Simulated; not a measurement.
Values are calculated unless marked as measured or tabulated.
Ag13+, 34 electrons, occupied as [Ar] 3d(3/2: 4, 5/2: 5) 4s2 4p(1/2: 2, 3/2: 3) (not the ground configuration). Level of theory: Dirac Kohn-Sham, BLYP, spin-unpolarised, spherical densities, finite nucleus; Fermi nuclear charge, rms radius 4.5454 fm (a radial shooting solver on a logarithmic mesh with Libxc functionals).

Normalised radial functions P(r) = r R(r) (large component), r in bohr:

r	3d5/2
0.00156	0.0000
0.002254	0.0000
0.003283	0.0001
0.004781	0.0003
0.006963	0.0009
0.01006	0.0026
0.01465	0.0074
0.02134	0.0206
0.03083	0.0537
0.04491	0.1344
0.06541	0.3097
0.09526	0.6358
0.1376	1.1059
0.2005	1.5874
0.292	1.7402
0.4218	1.3550
0.6144	0.6650
0.8948	0.1744
1.303	0.0186
1.883	0.0006
2.743	0.0000

3d5/2: eigenvalue -670.97 eV, 0 radial nodes, <r> = 0.338 bohr, 90 % of the charge inside 0.532 bohr.

The run behind this took 0.14 s of wall time on one thread (processor not recorded).
